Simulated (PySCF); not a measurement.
Cost against size for one kind of job: PySCF 2.14.0, PBE0-D3(BJ)/def2-SVP geometry optimisation, gas phase, def2 core potentials past Kr; work: geometry optimisation from a GFN2-xTB start shaken at random. Hardware: an Arm Neoverse V1 with one thread (shared host). Other jobs ran on the host; a repeat could differ by tens of per cent or more. Peak memory is the resident size of the whole Python process, interpreter and libraries included.

| species (SMILES) | atoms | electrons | basis functions | SCF cycles | gradient evaluations | wall time | peak memory |
| --- | --- | --- | --- | --- | --- | --- | --- |
| BrI | 2 | 88 | 58 | 20 | 3 | ? | ? |
| [BH3-][PH+](C)C | 14 | 42 | 110 | 29 | 5 | 18 s | 0.46 GiB |
| FC(F)[C@]1(F)CO1 | 10 | 56 | 113 | 60 | 9 | 38 s | 0.47 GiB |
| C=CO[Si@H](P)Br | 12 | 90 | 140 | 101 | 15 | 2.4 min | 0.58 GiB |
| Fc1cccc(I)c1 | 12 | 102 | 144 | 70 | 9 | ? | ? |
| CC#CC#CCN([SiH3])[SiH3] | 20 | 82 | 189 | 65 | 9 | 3.0 min | 0.85 GiB |
| N[c-]12->[Rh+]345(<-[C-]#[O+])(<-[C-]#[O+])<-[cH]([cH]->3[cH]->41)[cH]->52 | 17 | 116 | 201 | 202 | 26 | ? | ? |

Problem. Estimate the withheld figures.

Solution. `BrI`: 5.5 s, 0.28 GiB; `Fc1cccc(I)c1`: 1.7 min, 0.57 GiB; `N[c-]12->[Rh+]345(<-[C-]#[O+])(<-[C-]#[O+])<-[cH]([cH]->3[cH]->41)[cH]->52`: 12 min, 0.97 GiB.

Problem. With all rows, how does the wall time grow with the number of basis functions N?

Solution. A straight line through log(time) against log(N) has slope 3.7 between N = 58 and 201, and the rows scatter about it by a factor of about 1.8 (standard error of the fit). This is a fit to these rows, whose iteration counts differ, not the method's formal scaling.

Problem. Which species took longest, and how many times the shortest run?

Solution. `N[c-]12->[Rh+]345(<-[C-]#[O+])(<-[C-]#[O+])<-[cH]([cH]->3[cH]->41)[cH]->52`, at 12 min: about 130 times the shortest (5.5 s).
